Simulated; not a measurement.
The gradient vanishes at this geometry of C2H8Si (charge +1), reached from a start meant as [SiH2(Me)2]+ but with the positions of Si and one C exchanged. The structure reached is the ethylsilane radical cation, [CH3CH2SiH3]+ (point group Cs).

```xyz
11

Si     1.5084     0.6363    -0.0126
C     -0.2143    -0.6153    -0.4324
C     -1.3557    -0.1499     0.3604
H      0.2870    -1.5486    -0.1324
H     -0.2064    -0.4062    -1.5134
H      0.9928     1.9637    -0.4324
H      2.4941    -0.0206    -0.9082
H      1.6641     0.4095     1.4464
H     -2.2015    -0.8434     0.0889
H     -1.7267     0.8487     0.0892
H     -1.2417    -0.2741     1.4466
```
Charge +1, spin multiplicity 2.

**Question.** Is this stationary point a minimum or a saddle point for PBE/def2-TZVP, unrestricted? Give the evidence from the Hessian.

**Answer.** Minimum. Harmonic wavenumbers (cm⁻¹): 123, 147, 174, 352, 432, 434, 450, 719, 793, 802, 892, 896 (the lowest ones). Another start of this set ends 0.251 eV lower at this level (the intended structure, bonds 6 C–H, 2 C–Si, 2 H–Si; C2v). At this point <S²> = 0.75.
